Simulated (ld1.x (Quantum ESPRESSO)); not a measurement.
Building the TM semilocal potential for Mn (Z = 25) (LDA (PZ), non-relativistic).

The input file (ld1.x (Quantum ESPRESSO) 7.5):

```
&input
   title='Mn', zed=25., rel=0, dft='PZ', iswitch=3,
   config='[Ar] 3d5 4s1.5 4p0.5',
   nld=3, rlderiv=2.75, eminld=-6.0, emaxld=5.0, deld=0.02
 /
 &inputp
   pseudotype=1, tm=.true., lloc=2,
   nlcc=.false.,
   file_pseudopw='Mn.pp', file_wfcaegen='ae.wfc', file_wfcncgen='nc.wfc'
 /
3
4S  1  0   1.50   0.00  2.55  2.55  0.0
3P  2  1   6.00   0.00  1.40  1.40  0.0
3D  3  2   5.00   0.00  1.40  1.40  0.0
 &test
   configts(1)='3p6 3d5 4s1.5 4p0.5'
 /
```

Command:

```bash
ld1.x < Mn.in > Mn.out
```

The program printed (shortened: banner, matrices, multipoles, cross overlaps and the repeated all-electron block are left out):

```
Program LD1 v.7.5
     --------------------------- All-electron run ----------------------------

     Mn

     atomic number is 25.00
     dft =PZ   lsd =0 sic =0 latt =0  beta=0.20 tr2=1.0E-14
     Exchange-correlation= PZ
                           (   1   1   0   0   0   0   0)
     mesh =1187 r(mesh) = 100.09544 a.u. xmin = -7.00 dx = 0.01250
     1 Ry =  13.60569312 eV

     n l     nl                  e(Ry)          e(Ha)          e(eV)
     1 0     1S 1( 2.00)      -467.4562      -233.7281     -6360.0656
     2 0     2S 1( 2.00)       -53.7916       -26.8958      -731.8723
     2 1     2P 1( 6.00)       -46.1912       -23.0956      -628.4634
     3 0     3S 1( 2.00)        -6.2129        -3.1064       -84.5303
     3 1     3P 1( 6.00)        -4.0425        -2.0213       -55.0014
     3 2     3D 1( 5.00)        -0.5906        -0.2953        -8.0361
     4 0     4S 1( 1.50)        -0.4203        -0.2102        -5.7185
     4 1     4P 1( 0.50)        -0.1400        -0.0700        -1.9045

     final scf error:  3.3E-15 reached in  27 iterations

     Etot =   -2296.734344 Ry,   -1148.367172 Ha,  -31248.662673 eV

     Ekin =    2293.850715 Ry,    1146.925357 Ha,   31209.428898 eV
     Encl =   -5460.580281 Ry,   -2730.290140 Ha,  -74294.979576 eV
     Eh   =     968.696170 Ry,     484.348085 Ha,   13179.782814 eV
     Exc  =     -98.700948 Ry,     -49.350474 Ha,   -1342.894809 eV

     normalization and overlap integrals

     s(1S/1S) =  1.000000  <r> =   0.0617  <r2> =    0.0051  r(max) =   0.0405
     s(2S/2S) =  1.000000  <r> =   0.2831  <r2> =    0.0946  r(max) =   0.2360
     s(2P/2P) =  1.000000  <r> =   0.2486  <r2> =    0.0759  r(max) =   0.1885
     s(3S/3S) =  1.000000  <r> =   0.8618  <r2> =    0.8582  r(max) =   0.7454
     s(3P/3P) =  1.000000  <r> =   0.9087  <r2> =    0.9752  r(max) =   0.7547
     s(3D/3D) =  1.000000  <r> =   1.2050  <r2> =    1.9522  r(max) =   0.7547
     s(4S/4S) =  1.000000  <r> =   3.0610  <r2> =   10.8753  r(max) =   2.5058
     s(4P/4P) =  1.000000  <r> =   4.3165  <r2> =   22.1918  r(max) =   3.3405

     ------------------------ End of All-electron run ------------------------

     --------------------- Generating NC pseudopotential ---------------------

      Generating local pot.: lloc=2, matching radius rcloc =   1.4000

      Wfc   4S  rcut= 2.537  Using Troullier-Martins method

      Wfc   3P  rcut= 1.393  Using Troullier-Martins method

     ------------------- End of pseudopotential generation -------------------

     Computing logarithmic derivative in   2.75218
     Computing logarithmic derivative in   2.75218
     Computing the partial wave expansion
     R is outside the sphere for l=    0 j= 0.00
     R is outside the sphere for l=    1 j= 0.00
       no projector for channel:   2

     ---------------------- Testing the pseudopotential ----------------------

     Mn

     atomic number is 25.00   valence charge is 13.00
     dft =PZ   lsd =0 sic =0 latt =0  beta=0.20 tr2=1.0E-14
     mesh =1187 r(mesh) = 100.09544 xmin = -7.00 dx = 0.01250

     n l     nl             e AE (Ry)        e PS (Ry)    De AE-PS (Ry)
     2 1     3P   1( 6.00)       -4.04253       -4.04253       -0.00000
     3 2     3D   1( 5.00)       -0.59064       -0.59064       -0.00000
     1 0     4S   1( 1.50)       -0.42030       -0.42030       -0.00000
     3 1     4P   1( 0.50)       -0.13998       -0.14128        0.00130

     eps = 3.3E-15  iter = 21

     Etot =   -2296.734344 Ry,   -1148.367172 Ha,  -31248.662673 eV
     Etotps =  -145.567971 Ry,     -72.783986 Ha,   -1980.553146 eV

     Ekin =      95.359848 Ry,      47.679924 Ha,    1297.436824 eV
     Encl =    -371.546275 Ry,    -185.773138 Ha,   -5055.144604 eV
     Ehrt =     123.059390 Ry,      61.529695 Ha,    1674.308294 eV
     Ecxc =     -17.224104 Ry,      -8.612052 Ha,    -234.345875 eV
     Epseu=      24.783171 Ry,      12.391585 Ha,     337.192214 eV

     ---------------------- End of pseudopotential test ----------------------
```

Generation and configuration tests took about 1.3 s on one core of a shared server CPU.

Transferability test of the new file with ld1.x, input:

```
&input
   title='Mn', zed=25., rel=0, dft='PZ', iswitch=2,
   config='[Ar] 3d5 4s1.5 4p0.5'
 /
 &test
   file_pseudo='Mn.pp', nconf=10,
   configts(1)='3p6 3d5 4s1.5 4p0.5',
   configts(2)='3p6 3d5 4s2 4p0',
   configts(3)='3p6 3d5 4s1 4p0',
   configts(4)='3p6 3d5 4s0 4p0',
   configts(5)='3p6 3d5 4s0 4p1',
   configts(6)='3p6 3d5 4s1 4p1',
   configts(7)='3p6 3d4 4s2 4p0',
   configts(8)='3p6 3d3 4s0 4p0',
   configts(9)='3p6 3d5 4s1.5 4p0.5', lsdts(9)=1,
   configts(10)='3p6 3d5 4s2 4p0', lsdts(10)=1
 /
```

```bash
ld1.x < Mn.test.in > Mn.test.out
```

Pseudopotential blocks of its output, shortened (energy terms left out):

```
     ---------------------- Testing the pseudopotential ----------------------

     n l     nl             e AE (Ry)        e PS (Ry)    De AE-PS (Ry)
     2 1     3P   1( 6.00)       -4.04253       -4.04253       -0.00000
     3 2     3D   1( 5.00)       -0.59064       -0.59064       -0.00000
     1 0     4S   1( 1.50)       -0.42030       -0.42030       -0.00000
     3 1     4P   1( 0.50)       -0.13998       -0.14128        0.00130

     eps = 9.1E-16  iter = 23

     Etot =   -2296.734344 Ry,   -1148.367172 Ha,  -31248.662673 eV
     Etotps =  -145.567973 Ry,     -72.783986 Ha,   -1980.553168 eV

     ---------------------- End of pseudopotential test ----------------------

          ---------------------- Testing the pseudopotential ----------------------

     n l     nl             e AE (Ry)        e PS (Ry)    De AE-PS (Ry)
     2 1     3P   1( 6.00)       -3.98230       -3.98602        0.00372
     3 2     3D   1( 5.00)       -0.53267       -0.53524        0.00257
     1 0     4S   1( 2.00)       -0.38284       -0.38317        0.00033
     3 1     4P   1( 0.00)       -0.11010       -0.11178        0.00168

     eps = 5.4E-15  iter = 20

     Etot =   -2296.872513 Ry,   -1148.436256 Ha,  -31250.542553 eV
     Etotps =  -145.705477 Ry,     -72.852739 Ha,   -1982.424007 eV
     dEtot_ae =      -0.138169 Ry
     dEtot_ps =      -0.137504 Ry,   Delta E=      -0.000665 Ry

     ---------------------- End of pseudopotential test ----------------------

          ---------------------- Testing the pseudopotential ----------------------

     n l     nl             e AE (Ry)        e PS (Ry)    De AE-PS (Ry)
     2 1     3P   1( 6.00)       -4.58982       -4.58822       -0.00160
     3 2     3D   1( 5.00)       -1.13262       -1.13207       -0.00055
     1 0     4S   1( 1.00)       -0.88365       -0.88452        0.00086
     3 1     4P   1( 0.00)       -0.54276       -0.54537        0.00261

     eps = 7.5E-15  iter = 12

     Etot =   -2296.244783 Ry,   -1148.122392 Ha,  -31242.001858 eV
     Etotps =  -145.077235 Ry,     -72.538617 Ha,   -1973.876332 eV
     dEtot_ae =       0.489561 Ry
     dEtot_ps =       0.490738 Ry,   Delta E=      -0.001178 Ry

     ---------------------- End of pseudopotential test ----------------------

          ---------------------- Testing the pseudopotential ----------------------

     n l     nl             e AE (Ry)        e PS (Ry)    De AE-PS (Ry)
     2 1     3P   1( 6.00)       -5.29203       -5.28353       -0.00850  !
     3 2     3D   1( 5.00)       -1.82081       -1.81643       -0.00438
     1 0     4S   1( 0.00)       -1.42224       -1.42560        0.00336
     3 1     4P   1( 0.00)       -1.01724       -1.02172        0.00448

     eps = 3.3E-15  iter = 14

     Etot =   -2295.091492 Ry,   -1147.545746 Ha,  -31226.310534 eV
     Etotps =  -143.922157 Ry,     -71.961079 Ha,   -1958.160706 eV
     dEtot_ae =       1.642852 Ry
     dEtot_ps =       1.645816 Ry,   Delta E=      -0.002964 Ry

     ---------------------- End of pseudopotential test ----------------------

          ---------------------- Testing the pseudopotential ----------------------

     n l     nl             e AE (Ry)        e PS (Ry)    De AE-PS (Ry)
     2 1     3P   1( 6.00)       -4.68914       -4.67891       -0.01023  !
     3 2     3D   1( 5.00)       -1.22675       -1.22043       -0.00632  !
     1 0     4S   1( 0.00)       -0.94197       -0.94321        0.00125
     3 1     4P   1( 1.00)       -0.59481       -0.59702        0.00222

     eps = 6.7E-15  iter = 15

     Etot =   -2295.901126 Ry,   -1147.950563 Ha,  -31237.326165 eV
     Etotps =  -144.734934 Ry,     -72.367467 Ha,   -1969.219095 eV
     dEtot_ae =       0.833218 Ry
     dEtot_ps =       0.833039 Ry,   Delta E=       0.000179 Ry

     ---------------------- End of pseudopotential test ----------------------

          ---------------------- Testing the pseudopotential ----------------------

     n l     nl             e AE (Ry)        e PS (Ry)    De AE-PS (Ry)
     2 1     3P   1( 6.00)       -4.09842       -4.09467       -0.00375
     3 2     3D   1( 5.00)       -0.64424       -0.64169       -0.00255
     1 0     4S   1( 1.00)       -0.45368       -0.45354       -0.00014
     3 1     4P   1( 1.00)       -0.16507       -0.16615        0.00108

     eps = 9.2E-15  iter = 22

     Etot =   -2296.592104 Ry,   -1148.296052 Ha,  -31246.727396 eV
     Etotps =  -145.426364 Ry,     -72.713182 Ha,   -1978.626476 eV
     dEtot_ae =       0.142240 Ry
     dEtot_ps =       0.141609 Ry,   Delta E=       0.000631 Ry

     ---------------------- End of pseudopotential test ----------------------

          ---------------------- Testing the pseudopotential ----------------------

     n l     nl             e AE (Ry)        e PS (Ry)    De AE-PS (Ry)
     2 1     3P   1( 6.00)       -5.04307       -5.05722        0.01415  !
     3 2     3D   1( 4.00)       -1.53146       -1.53714        0.00569  !
     1 0     4S   1( 2.00)       -1.00459       -1.00035       -0.00424
     3 1     4P   1( 0.00)       -0.62723       -0.63187        0.00464

     eps = 2.8E-15  iter = 20

     Etot =   -2295.862913 Ry,   -1147.931457 Ha,  -31236.806250 eV
     Etotps =  -144.691143 Ry,     -72.345571 Ha,   -1968.623284 eV
     dEtot_ae =       0.871431 Ry
     dEtot_ps =       0.876830 Ry,   Delta E=      -0.005399 Ry

     ---------------------- End of pseudopotential test ----------------------

          ---------------------- Testing the pseudopotential ----------------------

     n l     nl             e AE (Ry)        e PS (Ry)    De AE-PS (Ry)
     2 1     3P   1( 6.00)       -8.10371       -8.11063        0.00692  !
     3 2     3D   1( 3.00)       -4.50627       -4.49498       -0.01128  !
     1 0     4S   1( 0.00)       -3.07145       -3.07861        0.00716  !
     3 1     4P   1( 0.00)       -2.50898       -2.52395        0.01497  !

     eps = 8.0E-16  iter = 12

     Etot =   -2288.893689 Ry,   -1144.446844 Ha,  -31141.985120 eV
     Etotps =  -137.735815 Ry,     -68.867907 Ha,   -1873.991228 eV
     dEtot_ae =       7.840656 Ry
     dEtot_ps =       7.832158 Ry,   Delta E=       0.008497 Ry

     ---------------------- End of pseudopotential test ----------------------

          ---------------------- Testing the pseudopotential ----------------------

     n l     nl             e AE (Ry)        e PS (Ry)    De AE-PS (Ry)
     2 1     3P   1( 3.00)       -4.13651       -4.15783        0.02131  !
     3 2     3D   1( 5.00)       -0.67841       -0.69216        0.01376  !
     1 0     4S   1( 1.00)       -0.45615       -0.45432       -0.00183
     3 1     4P   1( 0.50)       -0.16089       -0.16225        0.00136
     2 1     3P   2( 3.00)       -3.78753       -3.70438       -0.08316  !
     3 2     3D   2( 0.00)       -0.36495       -0.30836       -0.05659  !
     1 0     4S   2( 0.50)       -0.33914       -0.33792       -0.00123
     3 1     4P   2( 0.00)       -0.09577       -0.09486       -0.00091

     eps = 6.2E-15  iter = 24

     Etot =   -2297.147521 Ry,   -1148.573761 Ha,  -31254.284231 eV
     Etotps =  -146.070921 Ry,     -73.035460 Ha,   -1987.396123 eV
     dEtot_ae =      -0.413177 Ry
     dEtot_ps =      -0.502948 Ry,   Delta E=       0.089771 Ry

     ---------------------- End of pseudopotential test ----------------------

          ---------------------- Testing the pseudopotential ----------------------

     n l     nl             e AE (Ry)        e PS (Ry)    De AE-PS (Ry)
     2 1     3P   1( 3.00)       -4.08356       -4.10893        0.02537  !
     3 2     3D   1( 5.00)       -0.62557       -0.64226        0.01669  !
     1 0     4S   1( 1.00)       -0.41014       -0.40867       -0.00147
     3 1     4P   1( 0.00)       -0.12285       -0.12455        0.00170
     2 1     3P   2( 3.00)       -3.73989       -3.66030       -0.07959  !
     3 2     3D   2( 0.00)       -0.32767       -0.27525       -0.05242  !
     1 0     4S   2( 1.00)       -0.34017       -0.34003       -0.00014
     3 1     4P   2( 0.00)       -0.09513       -0.09473       -0.00040

     eps = 9.0E-15  iter = 22

     Etot =   -2297.246815 Ry,   -1148.623408 Ha,  -31255.635197 eV
     Etotps =  -146.169117 Ry,     -73.084559 Ha,   -1988.732152 eV
     dEtot_ae =      -0.512471 Ry
     dEtot_ps =      -0.601144 Ry,   Delta E=       0.088673 Ry

     ---------------------- End of pseudopotential test ----------------------
```
